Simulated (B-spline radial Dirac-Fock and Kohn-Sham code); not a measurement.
**Am¹⁸⁺: scattering cross sections and density moments**

System: the Am¹⁸⁺ ion in the configuration [Xe] 4f14 5d9.

These are calculated numbers from a radial atomic solver; the model is configuration-average Dirac-Fock orbitals.

- Sum of ⟨r⟩: 25.73 bohr
- Sum of ⟨r²⟩: 14.39 bohr²
- Sum of ⟨1/r⟩: 820.73 per bohr
- Langevin diamagnetic susceptibility: -11.4 × 10⁻⁶ cm³/mol
- Lamb shielding (α²/3)Σ⟨1/r⟩: 14570 ppm

Coherent scattering is the Thomson cross section weighted by f₀², without anomalous dispersion; incoherent scattering is Klein-Nishina weighted by S. The Lamb formula is the non-relativistic shielding expression. Electron correlation is left out. A dash stands where the photon energy is too low for the approximation behind that column; near and below the binding energies the other columns are rough too.

```
hν (keV)  coherent (b)  incoherent (b)  incoherent per electron (b)
       1          3909               –                            –
       2          3808               –                            –
       5          3234           3.530                       0.0458
 17.4793          1293           15.10                        0.196
      20          1109           16.71                        0.217
      30         660.6           21.50                        0.279
     100         106.9           29.90                        0.388
    1000         1.603           16.01                        0.208
```

Incoherent scattering overtakes coherent scattering between 100 and 1000 keV.
